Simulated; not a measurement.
Several starts with the same atoms were relaxed. [SnBr3]+, drawn as [Br][Sn+]([Br])[Br]. Multiplicity 1 throughout.

Atoms are numbered as in this geometry, which each start damages in one way:

```xyz
4

Sn     0.0093     0.0026     0.0074
Br    -2.0007    -1.5250    -0.1601
Br    -0.0668     2.2371    -1.1377
Br     2.0582    -0.7148     1.2905
```
Charge +1, spin multiplicity 1.

The numbers are results of PBE0/def2-TZVP with def2 ECPs, restricted as run, not measurements.

|  | start | first stationary point | final structure | point group | ΔE (kcal/mol) |
|---|---|---|---|---|---|
| A | positions of Sn1 and Br4 exchanged | minimum | lost Sn–Br; formed Br–Br (bonds: 1 Br–Br, 2 Br–Sn) | Cs | 22.7 |
| B | every atom displaced at random, sigma 0.30 A | minimum | same bonds | D3h | 0.1 |
| C | all coordinates scaled by 1.25 | not tested | same bonds | D3h | 0.0 |
| D | every atom displaced at random, sigma 0.10 A | minimum | same bonds | D3h | 0.1 |
| E | bond Sn1-Br4 stretched by 0.9 A | not tested | same bonds | D3h | 0.0 |
| F | all coordinates scaled by 0.88 | minimum | same bonds | D3h | 0.1 |
| G | every atom displaced at random, sigma 0.20 A | minimum | same bonds | D3h | 0.1 |

ΔE is the electronic energy of the final structure above the lowest one found. Bonds are judged by distance (1.2 times the sum of covalent radii, 1.32 for bridging hydrogen, 1.5 where pieces are held stiffly; atoms across a flat four-ring of two O, N, S or halogen bridges, and doubly bridged s-block atoms, are not joined). An optimiser finds the nearest stationary point, so a lower structure may exist.
